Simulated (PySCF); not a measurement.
Electron correlation in Cr¹⁵⁺ (chromium, charge +15)

[He] 2s2 2p5, 2P determinant. Calculation: PySCF 2.14, in an even-tempered Gaussian basis (16 s from 2.4 bohr⁻², ratio 2.5; 10 p from 3.1 bohr⁻², ratio 2.5; 5 d from 18 bohr⁻², ratio 2.7; 5 f from 27 bohr⁻², ratio 2.7); no relativity, point nucleus. Frozen: nothing; 9 electrons correlated; the 13 highest virtual orbitals of each spin left out.

```tsv
level	correlation energy (mhartree)
CCSD	-309.92
(T)	-0.33
CCSD(T)	-310.25
```

Diagnostics: T1 = 0.00024, D1 = 0.0007, largest double amplitude 0.012.

Cost of the coupled-cluster step: 62 s of wall time on 1 thread of Neoverse-N1 (shared host), for 9 correlated electrons.
